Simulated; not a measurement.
Reactions of CH3FOSeSi, SMILES `FC1([SeH])O[SiH2]1`.

Program: an electronic-structure code. Geometries: PBE0-D4/def2-TZVP. ΔE: electronic, gas phase. CCSD(T)/CBS is the MP2 limit (def2-TZVPP, def2-QZVPP) plus CCSD(T) − MP2 in def2-TZVPP, frozen cores. This one scheme is used for every species, atoms too. Functionals use def2-TZVPP. Open shells (•) are unrestricted, without spin–orbit coupling. Spin–orbit coupling would lower the free atoms: a little for C, F, O, Si; clearly for Se. Elements past krypton have def2 core potentials. Bonds to Se, Sn are less sure, by a few kJ/mol each and by 10 to 20 or more in all where they break to atoms, as the def2 sets lack core-valence functions. Scalar relativity is left out up to krypton. One conformer a species, not always the lowest.

```json
{"reaction": "`FC1([SeH])O[SiH2]1` + `[Cl][SnH3]` → `[Cl][SnH2][SeH]` + `FC1O[SiH2]1`", "HF/CBS(def2) (eV)": "-1.43", "r2SCAN-D4 (eV)": "-1.25", "CCSD(T)/CBS(def2) (eV)": "-1.32"}
{"reaction": "`FC1([SeH])O[SiH2]1` + `C=C(CCl)[SiH2]F` → `C=C([SeH])[SiH2]F` + `FC1(CCl)O[SiH2]1`", "HF/CBS(def2) (eV)": "-0.22", "r2SCAN-D4 (eV)": "-0.20", "CCSD(T)/CBS(def2) (eV)": "-0.19"}
{"reaction": "`FC1([SeH])O[SiH2]1` + `C=CCN` → `C=C([SeH])CN` + `FC1O[SiH2]1`", "HF/CBS(def2) (eV)": "-0.11", "r2SCAN-D4 (eV)": "-0.20", "CCSD(T)/CBS(def2) (eV)": "-0.19"}
{"reaction": "`FC1([SeH])O[SiH2]1` + H₂ → `[SeH]C1O[SiH2]1` + H–F", "HF/CBS(def2) (eV)": "-1.00", "r2SCAN-D4 (eV)": "-0.75", "CCSD(T)/CBS(def2) (eV)": "-0.98"}
{"reaction": "`FC1([SeH])O[SiH2]1` → `FC1O[SiH2][Se]1`", "HF/CBS(def2) (eV)": "-2.23", "r2SCAN-D4 (eV)": "-1.95", "CCSD(T)/CBS(def2) (eV)": "-2.04"}
{"reaction": "`FC1([SeH])O[SiH2]1` + H₂ → H₂Se + `FC1O[SiH2]1`", "HF/CBS(def2) (eV)": "-0.98", "r2SCAN-D4 (eV)": "-0.58", "CCSD(T)/CBS(def2) (eV)": "-0.62"}
{"reaction": "`FC1([SeH])O[SiH2]1` + `CC=S` → `CC(=S)[SeH]` + `FC1O[SiH2]1`", "HF/CBS(def2) (eV)": "-0.21", "r2SCAN-D4 (eV)": "-0.35", "CCSD(T)/CBS(def2) (eV)": "-0.28"}
{"reaction": "`FC1([SeH])O[SiH2]1` + H₂Se → `[SeH][SeH]` + `FC1O[SiH2]1`", "HF/CBS(def2) (eV)": "-0.61", "r2SCAN-D4 (eV)": "-0.42", "CCSD(T)/CBS(def2) (eV)": "-0.41"}
{"reaction": "`FC1([SeH])O[SiH2]1` → C• + F• + 3 H• + O• + Se• + Si•", "HF/CBS(def2) (eV)": "17.90", "r2SCAN-D4 (eV)": "27.94", "CCSD(T)/CBS(def2) (eV)": "27.75"}
{"reaction": "`FC1([SeH])O[SiH2]1` + `C=O` → `O=C[SeH]` + `FC1O[SiH2]1`", "HF/CBS(def2) (eV)": "-0.43", "r2SCAN-D4 (eV)": "-0.58", "CCSD(T)/CBS(def2) (eV)": "-0.41"}
```

Largest T1 diagnostic: 0.016, for `CC=S`.

Wall times of runs on species here (2 to 12 atoms): PBE0-D4/def2-TZVPP single point (19 runs), 0.05 to 4.7 s each on 2 to 4 threads, plus one NVIDIA H100 GPU for one of the runs; CCSD(T)/def2-QZVPP single point (4 runs), 0.15 to 7.5 s each on 2 threads; PBE0-D4/def2-TZVP relaxation (19 runs), 0.15 to 57 s each on 2 to 4 threads, plus one NVIDIA H100 GPU for one of the runs; CCSD(T)/def2-TZVPP single point (19 runs), 0.1 s to 7.2 min each on 2 to 4 threads, plus one NVIDIA H100 GPU for one of the runs. They ran on various AMD EPYC and Arm Neoverse processors (where recorded). Some hosts and some GPUs were shared, and the program was a development build.
